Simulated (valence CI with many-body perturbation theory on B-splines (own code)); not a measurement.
The numbers below are computed, except where a source is named.
## Rg39+: what the settings do

Level of theory: valence CI with perturbative core correlation (CI+MBPT): four valence electrons over a frozen Dirac-Fock core [Xe] 4f14, a basis of 6 s, 6 p, 5 d, 5 f, 1 g functions for each j, with the one-electron correlation potential Σ1, the two-electron term Σ2, the three-electron term Σ3, Breit, model QED; selected CI, second order for the rest, scaled by the run's own slope (own B-spline code, finite nucleus).

The last digits are not significant, and no measured levels were compared; by estimate large intervals hold to a few tenths of a per cent, small ones and those within an open d or f shell to about a per cent. Only levels of the ground parity were solved; by the run's estimate the other parity begins above the list, which can be wrong where configurations are misplaced. The start configuration was taken from a lighter ion of the sequence.

The reference run has the lowest level (5d3/2^4) J=0 and an ionisation energy of 1431.16 eV. Its largest variational space holds 8308 state functions.

Levels are named by their leading jj configuration (3d3/2^4 stands for four electrons in 3d with j = 3/2), which in mixed levels can hold well under half, so a name can repeat and another be missing. Letters in brackets count levels of one name in rising energy.

Changed runs:
A. shift of the energy in Σ1 (hartree) 0 → 20.544
B. averaging of valence orbitals over low configurations on → off
C. box radius (bohr) 4.7112 → 1.83
D. Davidson tolerance 2e-05 → 0.03 (bad on purpose)

Excitation energies of the reference run in cm⁻¹, and shifts in cm⁻¹:

```
                    Level  Reference      A        B        C     D
      (5d3/2^3 5d5/2) J=1     280807  +1633      +19     +1.6     0
      (5d3/2^3 5d5/2) J=4     314908  +1634      +17     +2.4  +0.1
      (5d3/2^3 5d5/2) J=2     322095  +1656      +14     +2.2  +0.1
      (5d3/2^3 5d5/2) J=3     329684  +1649      +14     +2.2  +0.1
(5d3/2^2 5d5/2^2) J=2 [a]     583807  +3249      +30     +3.6  +0.1
(5d3/2^2 5d5/2^2) J=0 [a]     585329  +3265      +29     +3.6     0
(5d3/2^2 5d5/2^2) J=4 [a]     595352  +3270      +33     +3.8  +0.1
(5d3/2^2 5d5/2^2) J=3 [a]     597949  +3272      +33     +3.7  +0.1
    (5d3/2^2 5d5/2^2) J=5     610147  +3264      +35     +4.1  +0.1
    (5d3/2^2 5d5/2^2) J=6     620478  +3265      +36     +4.7     0
    (5d3/2^2 5d5/2^2) J=1     621085  +3280      +27     +4.6  +0.1
(5d3/2^2 5d5/2^2) J=3 [b]     628151  +3261      +28     +4.6  +0.1
   Ionisation energy (eV)    1431.16  +0.51  +0.0059  +0.0038     0
```

Time and hardware: 5 timed runs behind this took 40 to 48 s of wall time each (median 47 s), on one thread of Arm Neoverse V2. The hosts were shared, so the times are rough.
